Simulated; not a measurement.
Species: Np58+. Configuration: [Ar] 3d10 4s2 4p5. Method: Dirac Kohn-Sham, relativistic LDA (MacDonald-Vosko exchange, VWN5 correlation), spin-unpolarised, spherical densities, finite nucleus; open shells fill j = l - 1/2 first; Fermi nuclear charge, rms radius 5.7436 fm; computed with a radial shooting solver on a logarithmic mesh with Libxc functionals.

Unscreened Slater integrals over Kohn-Sham orbitals (hartree). Large and small components are both included.

F0(4p3/2,4p3/2): 2.9347
F2(4p3/2,4p3/2): 1.5085
F0(4p3/2,4p1/2): 3.0541
G2(4p3/2,4p1/2): 1.4807
F0(4p3/2,4s1/2): 3.0263
G1(4p3/2,4s1/2): 1.9800
F0(4p3/2,3d5/2): 3.7172
F2(4p3/2,3d5/2): 1.0926
G1(4p3/2,3d5/2): 0.34758
G3(4p3/2,3d5/2): 0.35534
F0(4p1/2,4p1/2): 3.1992
F0(4p1/2,4s1/2): 3.1639
G1(4p1/2,4s1/2): 2.0797
F0(4p1/2,3d5/2): 3.9831
G3(4p1/2,3d5/2): 0.40644
F0(4s1/2,4s1/2): 3.1332
F0(4s1/2,3d5/2): 3.9020
G2(4s1/2,3d5/2): 0.38578
F0(3d5/2,3d5/2): 6.6845
F2(3d5/2,3d5/2): 3.4399
F4(3d5/2,3d5/2): 2.2213

The calculation behind this took 0.08 s (wall time) on one thread (processor not recorded).
